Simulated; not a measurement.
A set of 12 reactions (ligand exchange), with CCSD(T)/CBS values in kJ/mol:

```
                                                        reaction      ΔE
    `[CH3][Al]([SiH3])[SH]` + HCl → `[CH3][Al]([SH])[Cl]` + SiH₄  -163.0
  `[CH3][Al]([NH2])[CH2]F` + H₂S → `[CH3][Al]([NH2])[SH]` + `CF`  -140.0
`[CH3][GaH][O][InH2]` + `OCF` → `[CH3][GaH][O]CF` + `[OH][InH2]`    -0.9
                 `C[O][GaH][Br]` + H₂Se → `C[O][GaH][SeH]` + HBr    29.9
     `[NH2][InH][CH2][SeH]` + NH₃ → `[NH2][InH][NH2]` + `C[SeH]`   -21.7
`[SiH3][O][Zn][SH]` + `O[SiH3]` → `[SiH3][O][Zn][O][SiH3]` + H₂S    38.9
                     `CCBC[SiH3]` + CH₃NH₂ → `CCBNC` + `C[SiH3]`  -132.0
                    `O[Si](F)(S)S` + HCl → `O[Si](S)(S)Cl` + H–F    43.2
     `[SiH3][O][Zn][SH]` + H₂Te → `[SiH3][TeH]` + `[OH][Zn][SH]`    48.0
        `CC[O][GaH][F]` + `CC(C)N` → `CC(C)[NH][GaH][F]` + `CCO`    12.6
                         `C[SiH2]OCF` + NH₃ → `N[SiH2]OCF` + CH₄   -63.6
      `C[SiH2]OCF` + `[SiH3][SeH]` → `C[SiH2][Se][SiH3]` + `OCF`    17.1
```

Program: an electronic-structure code. Geometries: PBE0-D4/def2-TZVP. ΔE: electronic, gas phase. CCSD(T)/CBS adds triple-zeta CCSD(T) − MP2 to the extrapolated MP2 energy (def2 sets, frozen cores). This one scheme is used for every species. Functionals use def2-TZVPP. B3LYP here is the variant with VWN-RPA as its local correlation; programs differ in this. def2 core potentials past Kr. For Br, Ga, In, Se, Te outer-core shells are correlated without core-valence functions, which leaves a few kJ/mol of doubt a bond. Scalar relativity is left out up to krypton. Each species was taken in one conformer, which may not be the lowest.

(1) Give the mean, mean absolute and largest difference (level minus CCSD(T)/CBS, kJ/mol) for: PBE-D4, B3LYP-D4, ωB97X-V, ωB97M-V, PBE, r2SCAN, PBE0, B3LYP, HF/def2-TZVPP, CCSD/def2-TZVPP, CCSD(T)/def2-TZVPP, HF/def2-QZVPP, MP2/def2-QZVPP, CCSD/CBS(def2). (Best estimate.)

The largest T1 diagnostic in the set is 0.017, for `[OH][InH2]` (customary mark 0.02).

CCSD(T)/CBS is a level of theory with its own doubt, and the functionals carry their triple-zeta basis error, so these figures describe this set and don't rank the functionals.

Answers

(1) The calculation gave: 
```tsv
level	mean	mean absolute	largest
PBE-D4	-0.1	7.1	-18.5
B3LYP-D4	0.7	3.3	-5.5
ωB97X-V	1.2	3.4	-6.1
ωB97M-V	1.0	3.8	-6.4
PBE	0.4	6.7	-17.8
r2SCAN	0.3	3.0	5.7
PBE0	0.2	4.3	10.6
B3LYP	1.6	6.3	12.0
HF/def2-TZVPP	2.6	13.0	28.4
CCSD/def2-TZVPP	1.9	4.0	11.9
CCSD(T)/def2-TZVPP	1.5	2.8	8.3
HF/def2-QZVPP	2.9	13.7	29.7
MP2/def2-QZVPP	-2.1	3.1	-10.3
CCSD/CBS(def2)	0.4	1.7	3.6
```

Wall times of runs on species here (2 to 16 atoms): PBE-D4/def2-TZVPP single point (42 runs), 0.2 to 8.5 s each on 2 to 4 threads, plus one NVIDIA H100 GPU for 2 of the runs; B97M-V/def2-TZVPP single point (39 runs), 0.45 to 14 s each on 2 to 4 threads, plus one NVIDIA H100 GPU for one of the runs; PBE0-D4/def2-TZVP relaxation (42 runs), 0.6 s to 4.5 min each on 2 to 4 threads, plus one NVIDIA H100 GPU for 2 of the runs; PBE0-D4/def2-TZVP vibrational analysis (39 runs), 1.2 s to 5.3 min each on 2 to 4 threads, plus one NVIDIA H100 GPU for one of the runs. They ran on various AMD EPYC, Arm Neoverse and Intel Xeon processors (where recorded). Some hosts and some GPUs were shared, and the program was a development build.
